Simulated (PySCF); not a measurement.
C4H8BBr.
SMILES with atom numbers: `[Br:1][BH:2][CH:3]1[CH2:4][CH2:5][CH2:6]1`

Probes without a nucleus sit at each ring's centroid and 1 Å off its mean plane on both sides; NICS is minus the shielding there, NICSzz its component along the normal. Level: GIAO PBE0/pcSseg-1 (PySCF, non-relativistic, gas phase) on the PBE0-D3(BJ)/def2-SVP geometry, one conformer. Spin–orbit coupling is left out although an atom past zinc is present.

Ring bond lengths (Å), with Mayer bond orders in brackets: C3–C4 1.571 (0.98), C4–C5 1.539 (1.02), C5–C6 1.538 (1.03), C6–C3 1.543 (1.00).

Question: What do the NICS probes read (ppm)?

Answer: 
```csv
ring,type,NICS(0),"NICS(1), two faces","NICS(1)zz, two faces",rms pucker (Å),"centre to ring atoms, mean (Å)"
C3–C4–C5–C6,4-membered carbocycle; formal bonds all single,-1.8,-0.2 / -1.7,4.2 / 3.8,0.12,1.09
```

Question: What do they say, and how far can they be read as aromaticity?

Answer: 
- C3–C4–C5–C6: mean NICS(1)zz 4.0 ppm, deshielded. C3, C4, C5, C6 have four or more neighbours, so the value isn't read as a sign of a π ring current.

Question: At the first NICS(1) probe listed for ring C3–C4–C5–C6, 1 Å off the ring, how large is the induced field along the normal in 7.05 T applied along it?

Answer: NICSzz × B0 = 4.2 ppm × 7.05 T = 30 μT, along the applied field.

Question: How do the values depend on the level or the medium?

Answer: 
```json
{"level": "PBE0/pcSseg-1, gas", "NICS(0), C3–C4–C5–C6": "-1.8", "mean NICS(1)zz, C3–C4–C5–C6": "4.0"}
{"level": "mPW1PW91/pcSseg-2, gas", "NICS(0), C3–C4–C5–C6": "-1.8", "mean NICS(1)zz, C3–C4–C5–C6": "4.1"}
{"level": "PBE0/pcSseg-1, IEF-PCM chloroform", "NICS(0), C3–C4–C5–C6": "-1.8", "mean NICS(1)zz, C3–C4–C5–C6": "4.1"}
{"level": "PBE0/pcSseg-1, IEF-PCM dichloromethane", "NICS(0), C3–C4–C5–C6": "-1.8", "mean NICS(1)zz, C3–C4–C5–C6": "4.1"}
```

The geometry is the same throughout; the continuum's cavity takes Bondi-type radii × 1.2.

Conformer computed: `[Br:1][BH:2][CH:3]1[CH2:4][CH2:5][CH2:6]1`: Br1–B2–C3–C4 102°.

Wall times with 14 atoms in the input: PBE0/pcSseg-1 NMR shielding (3 runs), 17 to 19 s each; mPW1PW91/pcSseg-2 NMR shielding, 65 s. They ran on one thread of Arm Neoverse V1. This isn't a like-for-like benchmark. The hosts were shared, so the times are rough.
